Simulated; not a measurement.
The numbers below are computed, except where a source is named.
Level of theory: non-relativistic Kohn-Sham, LDA (Slater exchange, Perdew-Wang correlation), spin-unpolarised, spherical densities, point nucleus (a radial shooting solver on a logarithmic mesh with Libxc functionals). Response by self-consistent Sternheimer equations with the Hartree and adiabatic LDA kernel. For heavy and open-shell atoms this level of theory can miss by tens of per cent. Estimate the static dipole polarisabilities of Ga3+ ([Ar] 3d10) and Xe+ ([Kr] 4d10 5s2 5p5) and the C6 coefficients of the three pairs.

Answer. alpha = 1.444 and 18.59 bohr^3; C6 = 3.226 (Ga3+-Ga3+), 19.68 (Ga3+-Xe+), 162.5 (Xe+-Xe+) hartree bohr^6.

Of two timed runs behind this, the shorter took 0.28 s of wall time and the longer 0.52 s, on one thread (processor not recorded).
